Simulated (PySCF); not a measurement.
Compound: C4H9F3Si2.
SMILES with atom numbers: `[CH2:1]=[CH:2][SiH2:3][CH2:4][SiH2:5][C:6]([F:7])([F:8])[F:9]` (hydrogens: H10, H11 on C1; H12 on C2; H13, H14 on Si3; H15, H16 on C4; H17, H18 on Si5)

The same species was optimised twice, with GFN2-xTB and with PBE0-D3(BJ)/def2-SVP (PySCF), and the same property calculations (PySCF, gas phase) were run on both structures.

```csv
coordinate,GFN2-xTB,PBE0-D3(BJ)/def2-SVP,change
Si3–C4 (Å),1.926,1.893,-0.033
C4–Si5 (Å),1.884,1.866,-0.018
C2–Si3 (Å),1.885,1.869,-0.016
Si5–C6 (Å),1.947,1.932,-0.015
C1=C2 (Å),1.324,1.338,+0.014
C6–F8 (Å),1.349,1.340,-0.009
C6–F9 (Å),1.351,1.344,-0.007
C6–F7 (Å),1.351,1.347,-0.004
C4–Si5–C6 (°),106.0,109.2,+3.2
C2–Si3–C4 (°),106.5,109.6,+3.1
C1–C2–Si3 (°),125.2,123.7,-1.5
F8–C6–F9 (°),105.8,107.2,+1.4
Si5–C6–F7 (°),112.7,111.3,-1.4
Si5–C6–F9 (°),113.1,111.7,-1.4
Si3–C4–Si5 (°),116.6,117.8,+1.2
F7–C6–F8 (°),105.8,107.1,+1.3
C1–C2–Si3–C4 (°),-125,-117,+8
C2–Si3–C4–Si5 (°),-170,-166,+4
Si3–C4–Si5–C6 (°),-55,-54,+1
C4–Si5–C6–F7 (°),75,62,-13
```

Rotational constants: A = 2304, B = 522.4, C = 480.5 MHz (GFN2-xTB) against A = 2395, B = 510.8, C = 474.0 MHz (PBE0-D3(BJ)/def2-SVP). Point groups within 0.08 Å: C1 and C1.

On the GFN2-xTB structure: HOMO (eV) -8.07 [PBE0/pcSseg-1]; LUMO (eV) -0.53 [PBE0/pcSseg-1]; dipole (D) 3.20 [PBE0/pcSseg-1]; GIAO shielding of C1 (ppm) 43.5 [PBE0/pcSseg-1]; GIAO shielding of C2 (ppm) 44.3 [PBE0/pcSseg-1]; GIAO shielding of Si3 (ppm) 390.1 [PBE0/pcSseg-1]; GIAO shielding of C4 (ppm) 197.0 [PBE0/pcSseg-1]; GIAO shielding of Si5 (ppm) 390.2 [PBE0/pcSseg-1]; GIAO shielding of C6 (ppm) 46.6 [PBE0/pcSseg-1]; GIAO shielding of F7/F8/F9 (mean) (ppm) 242.0 [PBE0/pcSseg-1].

Question: What do these properties become on the PBE0-D3(BJ)/def2-SVP structure?

Answer: 
```tsv
property	level	on GFN2-xTB	on PBE0-D3(BJ)/def2-SVP	change
HOMO (eV)	PBE0/pcSseg-1	-8.07	-8.06	+0.01
LUMO (eV)	PBE0/pcSseg-1	-0.53	-0.61	-0.08
dipole (D)	PBE0/pcSseg-1	3.20	3.04	-0.16
energy, GFN2-xTB geometry as zero (kcal/mol)	PBE0/pcSseg-1	0.0	-2.0	-2.0
GIAO shielding of C1 (ppm)	PBE0/pcSseg-1	43.5	38.5	-5.0
GIAO shielding of C2 (ppm)	PBE0/pcSseg-1	44.3	42.0	-2.3
GIAO shielding of Si3 (ppm)	PBE0/pcSseg-1	390.1	387.7	-2.4
GIAO shielding of C4 (ppm)	PBE0/pcSseg-1	197.0	196.3	-0.7
GIAO shielding of Si5 (ppm)	PBE0/pcSseg-1	390.2	391.3	+1.1
GIAO shielding of C6 (ppm)	PBE0/pcSseg-1	46.6	49.1	+2.5
GIAO shielding of F7/F8/F9 (mean) (ppm)	PBE0/pcSseg-1	242.0	247.8	+5.8
```

The heavy atoms differ by 0.158 Å rms after alignment. Among bonds between heavy atoms Si3–C4 changes most (-0.033 Å). Changes are differences of the printed values. Neither structure is proved a minimum here.

The values belong to the conformer `[CH2:1]=[CH:2][SiH2:3][CH2:4][SiH2:5][C:6]([F:7])([F:8])[F:9]`: C1–C2–Si3–C4 -117°, C2–Si3–C4–Si5 -166°, Si3–C4–Si5–C6 -54°, C4–Si5–C6–F7 62°.

Wall time of the runs with 18 atoms in the input: PBE0/pcSseg-1 NMR shielding (2 runs), 92 s to 2.7 min each; PBE0-D3(BJ)/def2-SVP geometry optimisation, 5.7 min. They ran on one thread of Intel Xeon at 2.5 GHz. Each time covers all that its run computed. The hosts were shared with other jobs, which can slow a run.
